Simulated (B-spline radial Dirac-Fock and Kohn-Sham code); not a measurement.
**Scattering functions of No⁸³⁺**

System: the No⁸³⁺ ion, 1s2 2s2 2p6 3s2 3p6 3d1.

The run's input, task.json:

```json
{"items": [{
  "Z": 102,
  "q": 83,
  "cfg": [[1, 0, 2], [2, 0, 2], [2, 1, 6], [3, 0, 2], [3, 1, 6], [3, 2, 1]],
  "A": 259,
  "rrms": 5.8989,
  "do": ["scatter"],
  "s": [0.0, 0.05, 0.1, 0.15, 0.2, 0.25, 0.3, 0.35, 0.4, 0.45, 0.5, 0.6, 0.7, 0.8, 0.9, 1.0, 1.1, 1.2, 1.4, 1.6, 1.8, 2.0, 2.5, 3.0, 3.5, 4.0, 5.0, 6.0],
  "pz": [0, 0.1, 0.15, 0.22, 0.32, 0.46, 0.68, 1.0, 1.5, 2.2, 3.2, 4.7, 6.8, 10.0, 15.0, 22.0, 32.0, 47.0, 69.0, 100.0, 150.0],
  "hv_scatter": [1000, 5000, 10000, 17479.3, 20000, 50000, 200000, 1000000]
}]}
```

Run with: `python xray_run.py task.json out`

These are calculated numbers from a radial B-spline solver; the model is Dirac-Fock orbitals of the configuration average with a finite nucleus. f₀ is the Fourier transform of the spherical electron density, S the Waller-Hartree incoherent function, and s = sin θ/λ. The electron scattering factor follows from the Mott-Bethe formula f_e = 0.023934 Å⁻¹·(Z − f₀)/s².

```
s (Å⁻¹)      f₀       S  f_e (Å)
      0  19.000   0.000        –
   0.05  18.997   0.004  794.640
    0.1  18.987   0.014  198.683
   0.15  18.971   0.032   88.321
    0.2  18.949   0.056   49.694
   0.25  18.920   0.087   31.815
    0.3  18.885   0.125   22.103
   0.35  18.844   0.170   16.247
    0.4  18.796   0.222   12.446
   0.45  18.743   0.280    9.840
    0.5  18.683   0.344    7.976
    0.6  18.546   0.490    5.548
    0.7  18.386   0.660    4.084
    0.8  18.205   0.851    3.134
    0.9  18.003   1.062    2.482
      1  17.781   1.290    2.016
    1.1  17.540   1.535    1.671
    1.2  17.283   1.793    1.408
    1.4  16.725   2.343    1.041
    1.6  16.116   2.925    0.803
    1.8  15.471   3.524    0.639
      2  14.801   4.129    0.522
    2.5  13.097   5.605    0.340
      3  11.473   6.960    0.241
    3.5  10.037   8.161    0.180
      4   8.840   9.206    0.139
      5   7.145  10.878    0.091
      6   6.123  12.113    0.064
```

f₀ starts at the number of electrons, 19, and has fallen to half at s ≈ 3.72 Å⁻¹. The sum of ⟨r²⟩ over the electrons is 0.1743 bohr². For an ion f_e diverges as s goes to zero, because of the net charge.
